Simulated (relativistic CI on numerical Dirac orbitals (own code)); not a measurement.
Slater and spin-orbit integrals, Fr⁴⁵⁺

Method of calculation: Dirac-Coulomb-Breit CI, orbitals from a KLI potential per configuration, model QED (radiative potential, 1s self-energy scaled to tabulated hydrogen-like ionisation energies), unscaled Slater integrals (own radial code, finite nucleus).

Slater integrals F^k, G^k are unscaled and averaged over j, outside the closed core [Ar] 3d10; ζ comes from projecting the Hamiltonian with its Breit term on Σ l·s of the shell.

- 4s2.4p6.4d6: F^2(4d,4d) = 295560, F^4(4d,4d) = 201320, ζ(4d) = 136240 cm⁻¹; <r>(4d) = 0.3381, <r^2>(4d) = 0.1308 (bohr units).
- 4s2.4p6.4d5.4f: F^2(4d,4d) = 295400, F^4(4d,4d) = 201200, ζ(4d) = 136090, F^2(4d,4f) = 298370, F^4(4d,4f) = 193680, G^1(4d,4f) = 295950, G^3(4d,4f) = 207400, G^5(4d,4f) = 153420, ζ(4f) = 27113 cm⁻¹; <r>(4d) = 0.3384, <r^2>(4d) = 0.131, <r>(4f) = 0.3129, <r^2>(4f) = 0.1107 (bohr units).
- 4s2.4p5.4d7: ζ(4p) = 1.1233e+06, F^2(4d,4d) = 295500, F^4(4d,4d) = 201270, F^2(4p,4d) = 295880, G^1(4p,4d) = 365320, G^3(4p,4d) = 234220, ζ(4d) = 135820 cm⁻¹; <r>(4p) = 0.3373, <r^2>(4p) = 0.1291, <r>(4d) = 0.3382, <r^2>(4d) = 0.1309 (bohr units).

Give the Racah parameters of the d shell in 4s2.4p6.4d6.

B = F²/49 − 5F⁴/441 = 3749 cm⁻¹ and C = 35F⁴/441 = 15978 cm⁻¹.

Averages of the first 10 configurations, taken without configuration mixing, which lowers the lowest level and can move excited configurations by several eV; other configurations of the list can lie among them:

```csv
Configuration,Parity,States,Average energy above the lowest level (eV)
4s2.4p6.4d6,even,210,73.2
4s2.4p6.4d5.4f,odd,3528,356.6
4s2.4p5.4d7,odd,720,396.7
4s2.4p4.4d8,even,675,724.2
4s.4p6.4d7,even,240,686.2
4s.4p6.4d6.4f,odd,5880,966.9
4p6.4d8,even,45,1304.9
4s.4p5.4d8,odd,540,1007.8
4s2.4p6.4d5.5s,even,504,796.7
4s2.4p6.4d5.5d,even,2520,1063.8
```

Run time: the run behind this took 2.3 s on one thread (processor not recorded).
